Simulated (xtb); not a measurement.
xtb input:

```bash
xtb mol.xyz --gfn 2 --ohess tight --chrg 1 --uhf 1
```
mol.xyz:
```
5

Sn    -0.14199468    -0.06803833     1.41773855
O      0.76773112    -1.38657473     0.16480974
H      0.91913477    -1.29617007    -0.80876959
O     -0.82636523     1.35108347     0.10993996
H     -0.67308999     1.40789924    -0.89207744
```

Which total energy does the run end on?

-10.78313 Eh (GFN2-xTB).
